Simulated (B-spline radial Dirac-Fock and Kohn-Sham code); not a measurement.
**Relativistic shifts of the levels of Fm²⁷⁺**

System: fermium as Fm²⁷⁺, 1s2 2s2 2p6 3s2 3p6 3d10 4s2 4p6 4d10 4f14 5s2 5p6 5d5.

Both columns are ΔSCF binding energies of the configuration average from an atomic code on a B-spline grid: non-relativistic Hartree-Fock with a point nucleus, and Dirac-Fock with a finite nucleus and the Coulomb interaction alone, averaged over the two j levels with weights 2j+1.

| shell | Hartree-Fock (eV) | Dirac-Fock (eV) | shift (eV) | shift (%) |
| --- | --- | --- | --- | --- |
| 1s | 120854.7 | 143668.7 | +22813.98 | +18.88 |
| 2s | 22080.2 | 28486.8 | +6406.60 | +29.02 |
| 2p | 21418.3 | 23649.6 | +2231.29 | +10.42 |
| 3s | 6319.6 | 7997.2 | +1677.65 | +26.55 |
| 3p | 5991.6 | 6642.8 | +651.18 | +10.87 |
| 3d | 5385.5 | 5358.6 | -26.88 | -0.50 |
| 4s | 2215.5 | 2696.9 | +481.40 | +21.73 |
| 4p | 2058.1 | 2241.2 | +183.13 | +8.90 |
| 4d | 1765.2 | 1757.7 | -7.53 | -0.43 |
| 4f | 1357.8 | 1307.2 | -50.68 | -3.73 |
| 5s | 991.2 | 1137.7 | +146.50 | +14.78 |
| 5p | 917.8 | 972.3 | +54.46 | +5.93 |
| 5d | 793.1 | 791.1 | -2.01 | -0.25 |

Relativity binds 1s, 2s, 2p, 3s, 3p, 4s, 4p, 5s, 5p more strongly, among those listed most of all 2s in relative terms, and 3d, 4d, 4f, 5d more weakly, because the contracted s and p shells screen the nucleus better.

Values without a named source are computed, but for edge energies of neutral atoms, which are taken from tables.
